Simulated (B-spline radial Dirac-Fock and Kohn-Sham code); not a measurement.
These are calculated numbers from an atomic code on a B-spline grid; the model is a relativistic independent-particle model: LDA orbitals of the hole state, radiative multipoles to third order, Auger rates from the Coulomb interaction with a continuum orbital, Dirac-Fock energies.

**Question.** A single inner-shell vacancy in a neutral atom gives this computed emission spectrum. Which element, which hole, and which lines?

| energy (eV) | relative intensity |
| --- | --- |
| 14501.2 | 2.7 |
| 15639.0 | 0.1 |
| 16199.6 | 100.0 |
| 18356.4 | 0.7 |
| 18973.7 | 22.1 |
| 19394.3 | 0.2 |
| 19598.3 | 4.2 |

**Answer.** Thorium (Z = 90), hole in L2 (2p1/2). In order of rising energy the lines are Lη (L2-M1), L2-M3, Lβ1 (L2-M4), Lγ5 (L2-N1), Lγ1 (L2-N4), L2-O1, Lγ6 (L2-O4).
